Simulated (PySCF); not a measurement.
A PySCF script (with the pyscf-properties extension) for the NMR shieldings of `InChI=1S/C3H11AsSSi2/c1-3-6-5-7(2)4/h3,7H,1,4,6H2,2H3/t7-/m1/s1`, on a GFN2-xTB geometry:

```python
import basis_set_exchange as bse
import numpy as np
from pyscf import gto, dft
from pyscf.prop import nmr

atoms = """
C     2.859227   -0.937030    0.466027
C     2.266514   -0.389769   -0.585524
Si    1.751107    1.419858   -0.682263
S    -0.030820    1.751488    0.456020
Si   -1.429078    0.286085   -0.348102
C    -3.037137    0.610708    0.613391
As   -0.646449   -1.912529   -0.193099
H     3.134480   -1.981177    0.499560
H     3.107893   -0.354674    1.339346
H     2.059789   -1.019156   -1.447072
H     2.713505    2.301728   -0.040219
H     1.475984    1.768232   -2.075588
H    -1.620036    0.671556   -1.759965
H    -3.394256    1.626534    0.475154
H    -3.816339   -0.072330    0.285529
H    -2.883869    0.458164    1.678910
H    -2.047106   -2.416383    0.016410
H    -0.472167   -1.804987    1.289829
"""
names = dict.fromkeys(["C", "Si", "S", "As", "H"], "pcSseg-1")
basis = {el: gto.basis.parse(bse.get_basis(n, elements=[el], fmt="nwchem")) for el, n in names.items()}
mol = gto.M(atom=atoms, basis=basis, charge=0, verbose=0)
mf = dft.RKS(mol, xc="PBE0")
mf.grids.level = 2
mf.grids.alignment = dft.numint.BLKSIZE   # the property module wants whole blocks of grid points
mf.conv_tol = 1e-9
mf.kernel()

calc = nmr.RKS(mf)   # GIAO
C = mf.mo_coeff
Co = C[:, mf.mo_occ > 0]
resp = mf.gen_response(singlet=True, hermi=2)
def vind(x):   # induced exchange potential for any number of trial vectors
    d = np.einsum("pi,xij,qj->xpq", C, 2 * x.reshape(-1, C.shape[1], Co.shape[1]), Co, optimize=True)
    return np.einsum("xpq,pi,qj->xij", resp(d - d.transpose(0, 2, 1)), C, Co, optimize=True).ravel()
mo1, _ = nmr.rhf.solve_mo1(calc, with_cphf=vind)
sigma = calc.kernel(mo1)
for i, s in enumerate(sigma):   # ppm
    w = np.linalg.eigvalsh((s + s.T) / 2)
    print("%2d %-2s iso %8.1f  s11 %8.1f  s22 %8.1f  s33 %8.1f" % (i, mol.atom_pure_symbol(i), w.mean(), *w))
```

Question: What does it print?

Answer: 
```
 0 C  iso     37.6  s11    -90.9  s22     34.9  s33    168.7
 1 C  iso     41.2  s11    -83.4  s22     28.5  s33    178.7
 2 Si iso    389.0  s11    356.6  s22    401.1  s33    409.4
 3 S  iso    731.8  s11    663.0  s22    749.3  s33    783.1
 4 Si iso    345.2  s11    298.8  s22    363.7  s33    373.2
 5 C  iso    179.4  s11    164.8  s22    180.4  s33    192.9
 6 As iso   1899.2  s11   1770.5  s22   1932.9  s33   1994.1
 7 H  iso     25.1  s11     20.8  s22     25.0  s33     29.5
 8 H  iso     25.3  s11     20.5  s22     25.1  s33     30.3
 9 H  iso     24.8  s11     20.3  s22     25.5  s33     28.7
10 H  iso     26.8  s11     22.8  s22     24.3  s33     33.3
11 H  iso     26.7  s11     23.2  s22     24.2  s33     32.5
12 H  iso     26.2  s11     23.1  s22     24.2  s33     31.5
13 H  iso     30.8  s11     25.5  s22     28.2  s33     38.7
14 H  iso     31.3  s11     26.3  s22     29.0  s33     38.7
15 H  iso     30.9  s11     27.1  s22     29.3  s33     36.3
16 H  iso     29.7  s11     21.8  s22     24.5  s33     42.7
17 H  iso     30.0  s11     23.7  s22     25.9  s33     40.4
```

These numbers come from an equivalent density-fitted implementation of the same equations, which agrees with the script to about 0.01 ppm for H and up to a few tenths of a ppm for heavy atoms, so last digits may differ.

Relativistic effects, spin–orbit coupling among them, are left out; they matter for As and for the light atoms bonded to it.

Size and cost of the density-fitted run: 219 basis functions, 51 s wall time on 1 thread of an Arm Neoverse V1, shared host; peak memory 0.98 GiB.
